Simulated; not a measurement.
All-electron atom: the actinium ion Ac61+ in [Ar] 3d10.

Calculated with a radial shooting solver on a logarithmic mesh with Libxc functionals: scalar-relativistic Kohn-Sham, PBE, spin-unpolarised, spherical densities, point nucleus.

Energy parts (eV):
part                       energy
total                  -612335.88
kinetic                 723328.50
electron-nucleus      -1421925.90
Hartree                  94451.30
exchange-correlation     -8189.79

Orbitals (lengths in bohr, moments of r in powers of bohr; r(90%) holds 90 % of the orbital's charge):
orbital  occ.  eigenvalue (eV)  <1/r>  r(90%)       <r^4>
1s          2        -110919.6  116.1  0.0264   2.322e-07
2s          2        -23484.20  27.38  0.0936  0.00003198
2p          6        -20314.16  23.22  0.0906  0.00002815
3s          2        -8432.895  10.33   0.222    0.001039
3p          6        -7534.254  9.162   0.230    0.001173
3d         10        -6759.952  8.532   0.214   0.0008596

The highest occupied level is 3d at -6760.0 eV. For comparison, the ionisation energy in NIST's Atomic Spectra Database is 6767 eV (theoretical). In exact Kohn-Sham theory the highest level is minus the ionisation energy, but local and semilocal functionals leave it too shallow, through self-interaction and a potential that decays too fast; potentials with the right tail come closer.

Beside tabulated values, note that scalar-relativistic runs lack spin-orbit coupling.

Run time: the run behind this took 0.09 s on one thread (processor not recorded).
